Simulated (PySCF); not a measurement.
## Finite-field polarisability of O⁺ (oxygen, charge +1)

[He] 2s2 2p3, high-spin 4S determinant. All numbers are calculated (PySCF 2.14, the non-relativistic Hamiltonian (point nucleus), in def2-QZVPPD). Frozen: 1s2. Energy changes in a uniform field (μhartree):

```csv
axis,F (au),HF,MP2,CCSD,CCSD(T)
x,0.0087,-99.292,-95.762,-96.022,-96.096
x,0.0174,-397.198,-383.099,-384.137,-384.434
```

(1) Derive α along x at CCSD(T) from the two fields.

(2) And the mean polarisability at each level?

Answers

(1) With ΔE = −αF²/2 − γF⁴/24, α = −(16 ΔE(F) − ΔE(2F))/(6F²) = 2.539 bohr³.

(2) HF 2.624, MP2 2.530, CCSD 2.537, CCSD(T) 2.539 bohr³.
